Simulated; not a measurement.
Rb II, 36 electrons, occupied as [Ar] 3d10 4s2 4p4 4f2 (not the ground configuration).

All-electron calculation, scalar-relativistic Kohn-Sham, SCAN, spin-polarised, spherical densities, finite nucleus; open shells are filled with parallel spins first (spin-orbit coupling, left out, can overturn this in heavy ions); meta-GGA in the generalised Kohn-Sham scheme; Fermi nuclear charge, rms radius 4.2036 fm. Program: a radial shooting solver on a logarithmic mesh with Libxc functionals.

Energy parts (hartree):
| part | energy |
|---|---|
| total | -2979.77191 |
| kinetic | 3051.93870 |
| electron-nucleus | -7149.49485 |
| Hartree | 1218.29060 |
| exchange-correlation | -100.50636 |

Orbitals (lengths in bohr, moments of r in powers of bohr; <r^-3> diverges for s and p1/2):
orbital	occ.	eigenvalue (hartree)	<r^-3>	<r^2>	<r^4>
1s up	1	-554.8387	-	0.002188	0.00001237
1s down	1	-554.8288	-	0.002188	0.00001237
2s up	1	-75.36883	-	0.03722	0.002397
2s down	1	-75.36508	-	0.03722	0.002396
2p up	3	-66.82869	1645	0.02943	0.001735
2p down	3	-66.81999	1644	0.02943	0.001735
3s up	1	-12.17190	-	0.2975	0.1394
3s down	1	-12.16271	-	0.2974	0.1390
3p up	3	-9.39912	250.1	0.3130	0.1639
3p down	3	-9.38741	249.9	0.3126	0.1628
3d up	5	-4.83995	30.94	0.3366	0.2355
3d down	5	-4.82430	31.01	0.3341	0.2300
4s up	1	-2.08867	-	2.199	7.271
4s down	1	-1.97691	-	2.215	7.442
4p up	3	-1.42835	29.27	2.806	12.25
4p down	1	-1.31928	29.14	2.840	12.66
4f up	2	-0.11542	0.01169	48.10	3648

The highest occupied level is 4f up at -3.141 eV. The density falls to 0.001 e/bohr^3 at r = 5.19 bohr. Summed over all electrons, <r^2> = 117.9 bohr^2, which gives a Langevin (diamagnetic) susceptibility term of -93.4 x 10^-6 cm^3/mol. The electron density at the nucleus is 5.576e+04 e/bohr^3 (large components only). The spin density at the nucleus is 0.3005 e/bohr^3 (1s -0.4201, 2s 0.2915, 3s 0.7402, 4s -0.3112). Spin moment in Bohr magnetons: 4.

The run behind this took 0.25 s of wall time on one thread (processor not recorded).
